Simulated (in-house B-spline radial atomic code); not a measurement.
Settings and results of a run for the livermorium ion Lv⁺. Level of theory: scalar-relativistic (X2C) RPBE, spin-polarised, spherical fractional occupations, Fermi nucleus of rms radius 6.12259 fm; calculated with a B-spline radial code for spherical atoms.

Command:
```bash
python run_scf.py task.json out
```
Settings (nuclear radius in fm, mass in u):
```
Z                116
configuration    [Rn] 5f14 6d10 7s2 7p3
hamiltonian      x2c
method           rpbe,pbe
spin_polarised   True
nucleus          fermi
rms_radius       6.12259
atomic_mass      293.20458
speed_of_light   137.035999084
```

Output (hartree, bohr):
```
 radial grid: 80 intervals, B-splines of order 8, outer radius 60 bohr

 iter        energy (Eh)    residual
    1      -51790.071489    3.78e+00
    2      -51799.079309    4.26e-01
    3      -51799.918446    1.56e-01
    4      -51799.983460    6.35e-02
    5      -51799.989896    1.32e-02
    6      -51799.990677    2.27e-03
    7      -51799.990732    2.73e-04
    8      -51799.990733    5.32e-05
    9      -51799.990734    9.82e-06
   10      -51799.990734    4.87e-07

 total energy                    -51799.99073
 kinetic                           77188.0331
 electron-nucleus                -146498.6927
 Hartree                           18289.9744
 exchange-correlation               -779.3056

 orbital      occ     eigenvalue          <r>       <r^2>       <1/r>       r_max
 1s up      1.000     -7736.9212   0.00805977 0.000100761     262.951    0.003591
 1s down    1.000     -7736.9199   0.00805976 0.000100761     262.951    0.003591
 2s up      1.000     -1602.8291    0.0370944   0.0017113     66.7664     0.03157
 2s down    1.000     -1602.8286    0.0370944   0.0017113     66.7664     0.03157
 2p up      3.000     -1194.9537    0.0383149  0.00183131     34.7762     0.02895
 2p down    3.000     -1194.9528    0.0383149  0.00183131     34.7761     0.02895
 3s up      1.000      -433.9401    0.0998979   0.0116163     21.9074     0.09321
 3s down    1.000      -433.9394    0.0998979   0.0116163     21.9074     0.09321
 3p up      3.000      -325.4876     0.109725   0.0141255     13.6693      0.1017
 3p down    3.000      -325.4868     0.109725   0.0141255     13.6693      0.1017
 3d up      5.000      -255.4901       0.1035   0.0125201     11.5792     0.08549
 3d down    5.000      -255.4896       0.1035   0.0125201     11.5792     0.08549
 4s up      1.000      -126.7205     0.214717   0.0523278      8.9018      0.2074
 4s down    1.000      -126.7196     0.214717   0.0523278     8.90179      0.2074
 4p up      3.000       -91.5097     0.241892   0.0666879     6.16988      0.2329
 4p down    3.000       -91.5088     0.241891   0.0666874     6.16989      0.2329
 4d up      5.000       -65.3942     0.253005   0.0736444     5.28992      0.2384
 4d down    5.000       -65.3933     0.253003   0.0736436     5.28994      0.2384
 5s up      1.000       -34.4903     0.422429    0.199905     3.99157      0.4116
 5s down    1.000       -34.4886     0.422431    0.199906     3.99151      0.4116
 5p up      3.000       -22.5898     0.488608    0.268141     2.93574      0.4718
 5p down    3.000       -22.5882     0.488597    0.268125     2.93576      0.4719
 4f up      7.000       -43.3546     0.239607   0.0660525      4.8761      0.2001
 4f down    7.000       -43.3537     0.239605   0.0660515     4.87613      0.2001
 5d up      5.000       -13.0615     0.553856    0.347249      2.4455      0.5226
 5d down    5.000       -13.0595     0.553815    0.347198     2.44567      0.5226
 6s up      1.000        -7.2272     0.844253    0.793414     1.76454       0.803
 6s down    1.000        -7.2228     0.844385    0.793649     1.76425       0.803
 6p up      3.000        -3.8283       1.0413     1.21124     1.29095      0.9662
 6p down    3.000        -3.8251      1.04056     1.20885     1.29127      0.9666
 5f up      7.000        -4.8698     0.641398    0.475327     2.01867      0.5673
 5f down    7.000        -4.8672     0.641347     0.47525     2.01887      0.5673
 6d up      5.000        -1.2461      1.41429      2.2773    0.918714       1.219
 6d down    5.000        -1.2304      1.39683     2.21525    0.928859       1.217
 7s up      1.000        -1.0739      1.96001     4.29232    0.676584       1.752
 7s down    1.000        -1.0215      1.93174     4.17717    0.691105       1.729
 7p up      3.000        -0.4742      2.77947     8.70116    0.451029        2.41

 Slater integrals (Eh)
   F0(7s up,7s up)               0.459270
   F0(7s up,7s down)             0.462595
   F0(7s up,7p up)               0.370437
   G1(7s up,7p up)               0.189128
   F0(7s down,7s down)           0.466031
   F0(7s down,7p up)             0.371795
   F0(7p up,7p up)               0.324639
   F2(7p up,7p up)               0.178541
```


One-electron X2C: radii and densities carry no picture-change correction, so inner-shell <1/r> comes out high (for 1s by about 2 % at Z = 33, 5 % at 54, 10 % at 75, 30 % at 118) and <r> low.

The run behind this took 0.32 s of wall time on one thread (processor not recorded).
